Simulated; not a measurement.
**Worked example: C4H10 + C2H4ClI → C3H7I + C3H7Cl**

Species: C4H10 (isobutane) `CC(C)C`, singlet; C2H4ClI `CC(Cl)I`, singlet; C3H7I (2-iodopropane) `CC(C)I`, singlet; C3H7Cl (2-chloropropane) `CC(C)Cl`, singlet. The partners trade CH3 for I; both sit on C, so the bond types are kept.

Shapes, held fixed at every level: PBE0-D4/def2-TZVP. Programs: an electronic-structure code. The zero-point and thermal change to 298 K, harmonic and unscaled (PBE0-D4/def2-TZVP), is +1.0 kJ/mol.

At CCSD(T)/def2-TZVPP; 1 Eh = 2625.50 kJ/mol:

```
species  energy (Eh)
  C4H10  -158.158425
C2H4ClI  -835.340602
  C3H7I  -415.460775
 C3H7Cl  -578.048936
```

Task: Work out ΔH(298 K) of the reaction at this level.

Result: 
1. Products less reactants: (-415.460775) + (-578.048936) − [(-158.158425) + (-835.340602)] = -0.010684 Eh = -28.1 kJ/mol.
2. With the thermal change: -28.1 + (+1.0) = -27.1 kJ/mol.

Other levels give -34.0 (HF/def2-TZVPP) to -24.0 kJ/mol (SPW92/def2-TZVPP). No measured value is set beside it here. For atoms past krypton def2 sets carry core potentials with scalar relativity. Correlated rows may include outer-core shells of I, which these sets cover unevenly.

Timing: 28 timed runs behind this (inputs of 8 to 14 atoms) took 0.85 s to 6.8 min of wall time each (median 4.4 s), on 2 to 4 threads of various Arm Neoverse and Intel Xeon processors (where recorded). Some hosts were shared, so the times are rough. The program was a development build.
